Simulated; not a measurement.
`F[Si](F)(F)O[SiH3]` + tert-butylamine → `CC(C)(C)N[Si](F)(F)F` + silanol  (ligand exchange at the Si–O bond)

Program: an electronic-structure code. Geometries: PBE0-D4/def2-TZVP. ΔE: electronic, gas phase. CBS: MP2 limit from def2 TZ/QZ plus the TZ coupled-cluster correction, frozen cores. Each species was taken in one conformer, which may not be the lowest.

```json
{"species": "`F[Si](F)(F)O[SiH3]`", "CCSD/def2-TZVPP energy (Eh)": "-954.55187"}
{"species": "`CC(C)(C)N`", "CCSD/def2-TZVPP energy (Eh)": "-213.39471"}
{"species": "`CC(C)(C)N[Si](F)(F)F`", "CCSD/def2-TZVPP energy (Eh)": "-801.31213"}
{"species": "`O[SiH3]`", "CCSD/def2-TZVPP energy (Eh)": "-366.61114"}
```

(1) Work out ΔE.

Largest T1 diagnostic among the species: 0.011.

Results:

(1) ΔE = (-801.31213) + (-366.61114) − (-954.55187) − (-213.39471) = 0.02331 Eh = +61.2 kJ/mol. CCSD(T)/CBS gives +57.9 kJ/mol.

The D4 term adds −8.7 kJ/mol with B3LYP and −5.2 kJ/mol with PBE0; it sums over pairs of atoms, weighted by their polarisabilities, and B3LYP, whose exchange is more repulsive, gets the larger term. In def2-TZVPP, CCSD(T) changes the Hartree–Fock value by −20.1 kJ/mol (the triples alone add −3.2 kJ/mol) and MP2 changes it by −21.5 kJ/mol.

B3LYP here is the variant with VWN-RPA as its local correlation; programs differ in this.

Wall-clock times of runs on species here: CCSD(T)/def2-TZVPP single point (4 runs), 5.5 s to 10 min each. They ran on 2 to 5 threads of AMD EPYC 7R13 or Arm Neoverse V1 (where recorded), plus one NVIDIA H100 GPU for one of the runs. Some shared hosts and GPUs; development build.
